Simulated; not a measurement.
Reaction (redistribution): `[AlH2][NH][SiH2]Cl` + `FC[SiH](F)F` → `FC[SiH2][NH][AlH2]` + `F[SiH](F)Cl`

Computed with an electronic-structure code on PBE0-D4/def2-TZVP structures; ΔE is electronic, products minus reactants. CBS: MP2 limit from def2 TZ/QZ plus the TZ coupled-cluster correction, frozen cores. Functionals use def2-TZVPP. One conformer a species, not always the lowest. Close contacts that the SMILES don't draw, and that count in the energies: Al···F 2.01 Å in `FC[SiH2][NH][AlH2]`.

CCSD(T)/CBS gives -18.3 kJ/mol.

Problem. Another level gave -10.6 kJ/mol. Which?
A. r2SCAN/def2-TZVPP
B. HF/def2-TZVPP
C. CCSD/def2-TZVPP
D. PBE0/def2-TZVPP

Solution. D. PBE0 -10.6, HF/def2-TZVPP -5.5, CCSD/def2-TZVPP -15.2, r2SCAN -20.2 kJ/mol.

Largest T1 diagnostic among the species: 0.012.

The D4 term adds −5.6 kJ/mol with B3LYP and −2.8 kJ/mol with PBE0; it sums over pairs of atoms, weighted by their polarisabilities, and B3LYP, whose exchange is more repulsive, gets the larger term. In def2-TZVPP, CCSD(T) changes the Hartree–Fock value by −11.9 kJ/mol (the triples alone add −2.2 kJ/mol) and MP2 changes it by −11.0 kJ/mol.

B3LYP here is the variant with VWN-RPA as its local correlation; programs differ in this.

CCSD(T)/CBS has its own doubt, a few kJ/mol and more with outer-core shells, so smaller differences from it don't rank the levels.

Wall times of runs on species here (5 to 12 atoms): PBE0-D4/def2-TZVPP single point (4 runs), 3.4 to 4.1 s each on 2 to 4 threads; PBE0-D4/def2-TZVP vibrational analysis (3 runs), 52 s to 2.3 min each on 2 threads. They ran on Arm Neoverse V1 or Arm Neoverse V2 (where recorded). Some hosts were shared, and the program was a development build.
